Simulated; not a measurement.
Task: Ac I, 89 electrons, occupied as [Hg] 6p5 6d1 7s2 7d1 (not the ground configuration). Calculated with a radial shooting solver on a logarithmic mesh with Libxc functionals: Dirac Kohn-Sham, PBE, spin-unpolarised, spherical densities, finite nucleus; open shells fill j = l - 1/2 first; Fermi nuclear charge, rms radius 5.6697 fm.

Spin-orbit splittings of the eigenvalues, e(l+1/2) - e(l-1/2), with zeta = 2 splitting/(2l+1) and mean radii in bohr:

shell  occ.  splitting (eV)  zeta (eV)  <r> j=l-1/2  <r> j=l+1/2
2p        6            3249       2166      0.04833      0.05815
3p        6           741.9      494.6       0.1455       0.1632
3d       10           153.1      61.24       0.1410       0.1463
4p        6           190.0      126.7       0.3365       0.3724
4d       10           35.24      14.10       0.3710       0.3819
4f       14           8.876      2.536       0.3761       0.3816
5p        6           42.63      28.42       0.7479       0.8278
5d       10           6.185      2.474       0.9437       0.9730
6p        5           7.036      4.691        1.781        2.001
6d        1          0.5445     0.2178        2.941        3.060
7p        0               ?          ?        4.748        5.418
7d        1         0.02585    0.01034        11.13        11.38

Estimate the 7p splitting.

Result: 0.8723 eV (zeta = 0.5816 eV).

Run time: the run behind this took 0.25 s of wall time on one thread (processor not recorded).
